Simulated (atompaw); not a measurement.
# LDA (PW92) PAW (atompaw) dataset for Pu (Z = 94), non-relativistic all-electron reference.

```
Element                 : plutonium (Pu)
Generator               : atompaw 4.2.0.5
Type                    : PAW
Functional              : LDA (PW92)
Relativity              : non-relativistic
Frozen core             : [Xe] 4f14 5d10
Valence charge          : 16
Reference configuration : 5f6 6s2 6p6 6d0 7s1.5 7p0 (charge +0.5)
Partial waves           : 6s (bound): rc 2.90 bohr; 7s (bound): rc 3.00 bohr; 6p (bound): rc 3.00 bohr; 7p (bound, empty): rc 3.00 bohr; 6d (bound, empty): rc 3.00 bohr; 6d channel at 0.3 Ry: rc 3.00 bohr; 5f (bound): rc 1.30 bohr; 5f channel at -0.1 Ry: rc 3.00 bohr
Local potential         : troulliermartins scheme with l = 4 at 1 Ry, radius 2.90 bohr
Core correction         : smooth core density matched at 2.65 bohr
Augmentation charge     : sinc compensation charge, radius 2.70 bohr; PAW radius 3.00 bohr; waves and projectors: custom rrkj vanderbiltortho
```

(1) Estimate the cutoffs (Ry, on a coarse ladder) from which the occupation-weighted sum of valence levels, in a spherical-Bessel basis at the reference potential, stays within 10 and 1 mRy of its value at 400 Ry.

(2) Does the potential have ghost states?

(3) Is the overlap operator S = 1 + Σ q|β⟩⟨β| positive definite (Bessel basis up to 400 Ry)?

(4) Which valence shell sets the plane-wave cutoff?

Results:

(1) 100 Ry and 160 Ry.

(2) Ghost state, extra bound levels that the all-electron valence spectrum of the same l lacks: s at -7.2 eV. A true bound ghost makes a file unfit for plane-wave use.

(3) Yes: its lowest eigenvalue is 0.05 (p channel).

(4) 5f: its level needs 110 Ry to come within 1 mRy, against 10 Ry for 7s.

The atompaw run behind this took 1.5 s (wall time) on one thread (processor not recorded).
